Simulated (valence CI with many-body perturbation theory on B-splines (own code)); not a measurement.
Ts35+: electric-dipole lines

Calculated by configuration interaction combined with many-body perturbation theory (CI+MBPT): four valence electrons over a frozen Dirac-Fock core [Xe] 4f14 5d10, a basis of 8 s, 8 p, 9 d, 9 f, 6 g, 3 h, 2 i functions for each j, with the one-electron correlation potential Σ1 (screened to all orders), the two-electron term Σ2, the three-electron term Σ3, Breit, model QED; selected single and double excitations, second order for the rest, scaled by the run's own slope (own B-spline code, finite nucleus).

No measured spectrum was set against this ion. As an estimate, large intervals hold to a few tenths of a per cent, small ones and those within an open d or f shell to about a per cent. Core correlation moves these levels by up to 15000 cm⁻¹, and in measured spectra 5 to 20 % of such shifts remained as error; rates that hang on mixing are uncertain with them. The start configuration was taken from a lighter ion of the sequence.

Lines 51 to 100 of 126 in falling wavelength, among levels below 33.032 eV, chosen from the strongest by gf and those to the six lowest levels. Wavelengths and rates use the calculated energies. Electric multipoles are in the length gauge, E1 and E2 with the static RPA response of the core. Weak lines are less certain than strong ones. Lines between different terms over intervals too small for the method are left out, as are lines whose strength nearly cancels. The highest levels of a list are the least certain.

Levels are named by their leading jj configuration (3d3/2^4 stands for four electrons in 3d with j = 3/2), which in mixed levels can hold well under half, so a name can repeat and another be missing. Letters in brackets count levels of one name in rising energy.

| λ vac (Å) | Upper | Lower | A (s⁻¹) | S (a.u.) |
| --- | --- | --- | --- | --- |
| 2337 | (5f5/2^3 6s) J=2 [b] | (5f5/2^3 5f7/2) J=2 [c] | 3.69e+01 | 1.16e-06 |
| 2328 | (5f5/2^3 6s) J=2 [b] | (5f5/2^3 5f7/2) J=3 [c] | 3.41e+02 | 1.06e-05 |
| 2302 | (5f5/2^2 5f7/2^2) J=2 [d] | (5f5/2^3 6s) J=1 | 9.67e+01 | 2.91e-06 |
| 2284 | (5f5/2^2 5f7/2 6s) J=5 | (5f5/2^2 5f7/2^2) J=5 [b] | 2.41e+02 | 1.56e-05 |
| 2119 | (5f5/2^2 5f7/2^2) J=4 [b] | (5f5/2^3 6s) J=4 | 1.45e+02 | 6.13e-06 |
| 2102 | (5f5/2^2 5f7/2^2) J=6 [c] | (5f5/2^3 6s) J=5 | 2.13e+02 | 1.27e-05 |
| 2089 | (5f5/2^3 6s) J=1 | (5f5/2^3 5f7/2) J=1 [b] | 3.31e+02 | 4.47e-06 |
| 2065 | (5f5/2^2 5f7/2 6s) J=5 | (5f5/2^2 5f7/2^2) J=4 [b] | 5.00e+01 | 2.39e-06 |
| 1950 | (5f5/2^3 6s) J=3 | (5f5/2^3 5f7/2) J=2 [c] | 3.77e+02 | 9.65e-06 |
| 1944 | (5f5/2^3 6s) J=3 | (5f5/2^3 5f7/2) J=3 [c] | 8.89e+02 | 2.26e-05 |
| 1903 | (5f5/2^2 5f7/2^2) J=0 [b] | (5f5/2^3 6s) J=1 | 8.90e+02 | 3.02e-06 |
| 1866 | (5f5/2^3 6s) J=2 [a] | (5f5/2^3 5f7/2) J=1 [b] | 2.49e+02 | 4.00e-06 |
| 1824 | (5f5/2^2 5f7/2^2) J=4 [c] | (5f5/2^3 6s) J=4 | 1.57e+02 | 4.22e-06 |
| 1819 | (5f5/2^2 5f7/2^2) J=4 [d] | (5f5/2^3 6s) J=5 | 2.05e+03 | 5.49e-05 |
| 1715 | (5f5/2^2 5f7/2^2) J=5 [c] | (5f5/2^3 6s) J=5 | 1.79e+03 | 4.89e-05 |
| 1695 | (5f5/2^2 5f7/2^2) J=6 [d] | (5f5/2^3 6s) J=5 | 5.97e+02 | 1.86e-05 |
| 1647 | (5f5/2^2 5f7/2^2) J=3 [e] | (5f5/2^3 6s) J=2 [a] | 1.70e+02 | 2.63e-06 |
| 1562 | (5f5/2^2 5f7/2^2) J=5 [d] | (5f5/2^3 6s) J=5 | 8.94e+01 | 1.85e-06 |
| 1561 | (5f5/2^3 6s) J=3 | (5f5/2^3 5f7/2) J=4 [c] | 5.54e+02 | 7.28e-06 |
| 1507 | (5f5/2^2 5f7/2^2) J=4 [e] | (5f5/2^3 6s) J=5 | 5.32e+03 | 8.09e-05 |
| 1476 | (5f5/2^3 6s) J=4 | (5f5/2^3 5f7/2) J=4 [a] | 7.26e+02 | 1.04e-05 |
| 1453 | (5f5/2^2 5f7/2^2) J=4 [d] | (5f5/2^3 6s) J=4 | 7.77e+02 | 1.06e-05 |
| 1385 | (5f5/2^2 5f7/2^2) J=5 [c] | (5f5/2^3 6s) J=4 | 1.60e+03 | 2.31e-05 |
| 1375 | (5f5/2^3 6s) J=5 | (5f5/2^3 5f7/2) J=6 [a] | 9.89e+01 | 1.40e-06 |
| 1275 | (5f5/2^3 6s) J=1 | (5f5/2^3 5f7/2) J=2 [b] | 4.03e+03 | 1.24e-05 |
| 1251 | (5f5/2^2 5f7/2^2) J=3 [c] | (5f5/2^3 6s) J=4 | 1.48e+02 | 1.00e-06 |
| 1246 | (5f5/2^2 5f7/2^2) J=4 [e] | (5f5/2^3 6s) J=4 | 2.39e+03 | 2.05e-05 |
| 1239 | (5f5/2^2 5f7/2^2) J=3 [d] | (5f5/2^3 6s) J=4 | 1.07e+03 | 7.00e-06 |
| 1237 | (5f5/2^3 6s) J=4 | (5f5/2^3 5f7/2) J=5 [a] | 1.22e+00 | 1.03e-08 |
| 1225 | (5f5/2^3 6s) J=5 | (5f5/2^3 5f7/2) J=4 [a] | 4.23e+02 | 4.23e-06 |
| 1223 | (5f5/2^2 5f7/2 6s) J=6 | (5f5/2^2 5f7/2^2) J=6 [a] | 5.70e+02 | 6.70e-06 |
| 1189 | (5f5/2^3 6s) J=2 [a] | (5f5/2^3 5f7/2) J=2 [b] | 5.52e+02 | 2.29e-06 |
| 1185 | (5f5/2^3 6s) J=3 | (5f5/2^3 5f7/2) J=4 [b] | 4.03e+03 | 2.31e-05 |
| 1170 | (5f5/2^2 5f7/2 6s) J=6 | (5f5/2^3 5f7/2) J=5 [c] | 1.74e+03 | 1.79e-05 |
| 1167 | (5f5/2^2 5f7/2^2) J=5 [e] | (5f5/2^3 6s) J=5 | 9.89e+03 | 8.52e-05 |
| 1154 | (5f5/2^2 5f7/2 6s) J=5 | (5f5/2^3 5f7/2) J=5 [c] | 1.54e+02 | 1.28e-06 |
| 1133 | (5f5/2^3 6s) J=1 | (5f5/2^3 5f7/2) J=2 [a] | 1.96e+04 | 4.23e-05 |
| 1101 | (5f5/2^2 5f7/2^2) J=4 [f] | (5f5/2^3 6s) J=5 | 4.43e+04 | 2.62e-04 |
| 1095 | (5f5/2^3 6s) J=2 [a] | (5f5/2^3 5f7/2) J=3 [b] | 4.83e+03 | 1.56e-05 |
| 1065 | (5f5/2^3 6s) J=2 [a] | (5f5/2^3 5f7/2) J=2 [a] | 3.33e+03 | 9.93e-06 |
| 1059 | (5f5/2^2 5f7/2 6s) J=6 | (5f5/2^3 5f7/2) J=6 [b] | 8.50e+03 | 6.47e-05 |
| 1056 | (5f5/2^3 6s) J=5 | (5f5/2^3 5f7/2) J=5 [a] | 1.37e+03 | 8.74e-06 |
| 1055 | (5f5/2^3 6s) J=2 [a] | (5f5/2^3 5f7/2) J=3 [a] | 1.53e+03 | 4.43e-06 |
| 1046 | (5f5/2^2 5f7/2 6s) J=5 | (5f5/2^3 5f7/2) J=6 [b] | 3.34e+04 | 2.07e-04 |
| 1034 | (5f5/2^3 6s) J=1 | (5f5/2^3 5f7/2) J=1 [a] | 2.00e+03 | 3.27e-06 |
| 1028 | (5f5/2^3 6s) J=2 [b] | (5f5/2^3 5f7/2) J=2 [b] | 8.96e+02 | 2.40e-06 |
| 1009 | (5f5/2^2 5f7/2 6s) J=5 | (5f5/2^3 5f7/2) J=4 [c] | 1.22e+02 | 6.78e-07 |
| 1004 | (5f5/2^2 5f7/2^2) J=5 [e] | (5f5/2^3 6s) J=4 | 8.68e+03 | 4.77e-05 |
| 1003 | (5f5/2^2 5f7/2^2) J=3 [e] | (5f5/2^3 6s) J=4 | 1.61e+03 | 5.62e-06 |
| 976.3 | (5f5/2^3 6s) J=2 [a] | (5f5/2^3 5f7/2) J=1 [a] | 5.65e+03 | 1.30e-05 |

The calculation behind this took 5.6 min (wall time) on one thread of Intel Xeon at 2.3 GHz. The host was shared with other jobs, which can slow a run.
